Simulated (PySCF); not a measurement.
Isomers of C7H11N3, mass 137.095 u with the commonest isotopes. Level of theory: PBE0/pcSseg-1 in PySCF (dipole) on a GFN2-xTB geometry, gas phase. One conformer each, none proved a minimum here; rigid rotors.

Question: Order these by rotational constant B, largest first.
A. `[CH2:1]=[CH:2][c:3]1[n:4][n:5][nH:6][c:7]1[CH:8]([CH3:9])[CH3:10]` with C1–C2–C3–N4 0°, N6–C7–C8–C9 62°
B. `[CH2:1]=[CH:2][c:3]1[cH:4][n:5][n:6][n:7]1[CH2:8][CH2:9][CH3:10]` with C1–C2–C3–C4 3°, N6–N7–C8–C9 -98°, N7–C8–C9–C10 66°
C. `[cH:1]1[cH:2][n:3]([CH:4]2[CH2:5][CH2:6][CH2:7][CH2:8]2)[n:9][n:10]1` with C2–N3–C4–C5 -143°, N3–C4–C5–C6 -130°, C4–C5–C6–C7 33°, C5–C6–C7–C8 -43°, C6–C7–C8–C4 37°
D. `[CH3:1][c:2]1[cH:3][n:4][c:5]([CH:6]([CH3:7])[CH3:8])[n:9][n:10]1` with N4–C5–C6–C7 61°

Answer: B (1121 MHz), A (1009 MHz), C (895.8 MHz), D (801.6 MHz).

Question: Order these by rotational constant C, smallest first.
A. `[cH:1]1[cH:2][n:3]([CH:4]2[CH2:5][CH2:6][CH2:7][CH2:8]2)[n:9][n:10]1` with C2–N3–C4–C5 -143°, N3–C4–C5–C6 -130°, C4–C5–C6–C7 33°, C5–C6–C7–C8 -43°, C6–C7–C8–C4 37°
B. `[CH3:1][c:2]1[cH:3][n:4][c:5]([CH:6]([CH3:7])[CH3:8])[n:9][n:10]1` with N4–C5–C6–C7 61°
C. `[CH2:1]=[CH:2][n:3]1[n:4][cH:5][n:6][c:7]1[CH:8]([CH3:9])[CH3:10]` with C1–C2–N3–N4 1°, N6–C7–C8–C9 93°
D. `[CH2:1]=[CH:2][c:3]1[n:4][n:5][nH:6][c:7]1[CH:8]([CH3:9])[CH3:10]` with C1–C2–C3–N4 0°, N6–C7–C8–C9 62°

Answer: B (760.2 MHz), D (791.8 MHz), C (819.6 MHz), A (867.9 MHz).

Question: Order these by radius of gyration √(Σ m r²/M), smallest first.
A. `[CH2:1]=[CH:2][n:3]1[n:4][cH:5][n:6][c:7]1[CH:8]([CH3:9])[CH3:10]` with C1–C2–N3–N4 1°, N6–C7–C8–C9 93°
B. `[CH3:1][c:2]1[cH:3][n:4][c:5]([CH:6]([CH3:7])[CH3:8])[n:9][n:10]1` with N4–C5–C6–C7 61°
C. `[CH2:1]=[CH:2][c:3]1[n:4][n:5][nH:6][c:7]1[CH:8]([CH3:9])[CH3:10]` with C1–C2–C3–N4 0°, N6–C7–C8–C9 62°
D. `[CH2:1]=[CH:2][c:3]1[cH:4][n:5][n:6][n:7]1[CH2:8][CH2:9][CH3:10]` with C1–C2–C3–C4 3°, N6–N7–C8–C9 -98°, N7–C8–C9–C10 66°

Answer: A (2.187 Å), D (2.215 Å), C (2.248 Å), B (2.292 Å).

```tsv
SMILES	point group	Ia (u·Å²)	Ib (u·Å²)	Ic (u·Å²)	κ	μa (D)	μb (D)	μc (D)
C=Cc1nn[nH]c1C(C)C	Cs	246.16	500.83	638.24	-0.66	4.49	2.12	0.00
Cc1cnc(C(C)C)nn1	Cs	145.49	630.47	664.82	-0.97	0.94	2.46	0.00
C=Cc1cnnn1CCC	C1	267.82	450.74	626.84	-0.42	0.18	4.57	0.49
C=Cn1ncnc1C(C)C	C1	240.93	453.89	616.60	-0.54	0.57	2.63	0.31
c1cn(C2CCCC2)nn1	C1	146.33	564.16	582.31	-0.98	1.92	3.74	1.31
```

Cost: 5 timed runs behind this (PBE0/pcSseg-1 NMR shielding; inputs of 21 atoms) took 38 s to 2 min of wall time each (median 75 s), on one thread of various Arm Neoverse processors (where recorded). Some hosts were shared with other jobs.
